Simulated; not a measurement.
Q: Charge is removed step by step from the 4p3/2 level of Bk61+, starting from [Ar] 3d10 4s2 4p(1/2: 2, 3/2: 4). All-electron calculation, Dirac Kohn-Sham, LDA (Slater exchange, Perdew-Wang correlation), spin-unpolarised, spherical densities, finite nucleus; Fermi nuclear charge, rms radius 5.82 fm (estimated from 0.836 A^(1/3) + 0.57 fm). Program: a radial shooting solver on a logarithmic mesh with Libxc functionals. At the starting occupation the eigenvalue is -4169.5 eV. Estimate the energy to remove one whole electron from this level, the eigenvalue at the end, and how far E(n) bends from a straight line.

A: Delta-SCF 4209.6 eV; final eigenvalue -4249.7 eV; the deviation from the straight line is -10.025 eV at 0.5 electron removed, the largest on the grid computed. Slater's transition state (half an electron removed) gives 4209.6 eV. Integrating minus the eigenvalue over the occupation (Janak's theorem) gives 4209.6 eV. The mean slope of the eigenvalue, de/dn, is 80.2 eV per electron. Ionisation energy of Bk61+ in the NIST Atomic Spectra Database: 4202 eV (theoretical).

Beside tabulated values, note that spin-unpolarised runs miss the spin-polarisation part of the exchange energy of open shells.

Timing: 9 timed runs behind this took 0.07 to 0.08 s of wall time each (median 0.08 s), on one thread (processor not recorded).
